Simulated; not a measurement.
Effect of the nuclear size on neutral oganesson, [Rn] 5f14 6d10 7s2 7p6. Calculated with a radial shooting solver on a logarithmic mesh with Libxc functionals: Dirac Kohn-Sham, relativistic LDA (MacDonald-Vosko exchange, VWN5 correlation), spin-unpolarised, spherical densities, finite nucleus; Fermi nuclear charge, rms radius 6.14 fm. The rms radius is varied about that value; shifts are against it.

\begin{tabular}{lrrrrrrrrr}
rms radius (fm) & total energy shift (eV) & density at nucleus (e/bohr^3) & 1s1/2 shift (meV) & 2s1/2 shift (meV) & 6s1/2 shift (meV) & 6p1/2 shift (meV) & 7s1/2 shift (meV) & 7p1/2 shift (meV) & 7p3/2 shift (meV) \\ \hline
5.0615 & -1620 & 7.307e+07 & -553000 & -127000 & -743 & -139 & -129 & -16.6 & 4.98 \\
5.9205 & -323 & 6.178e+07 & -110000 & -25300 & -148 & -27.9 & -25.7 & -3.32 & 0.994 \\
6.1352 & 0 & 5.947e+07 & 0.000 & 0.000 & 0.000 & 0.000 & 0.000 & 0.000 & 0.000 \\
6.6874 & 829 & 5.423e+07 & 283000 & 64700 & 378 & 71.7 & 65.7 & 8.53 & -2.56 \\
6.8346 & 1050 & 5.298e+07 & 358000 & 81900 & 478 & 90.8 & 83.1 & 10.8 & -3.24 \\
\end{tabular}

Slopes of the eigenvalues against <r^2> in GHz/fm^2, as finite differences over the two radii next to the reference (eigenvalue slopes, not the field-shift constants of lines): 1s1/2 9820000, 2s1/2 2250000, 6s1/2 13100, 6p1/2 2490, 7s1/2 2290, 7p1/2 296, 7p3/2 -88.8.

Run times: 5 timed runs behind this needed 0.24 s of wall time each, on one thread (processor not recorded).
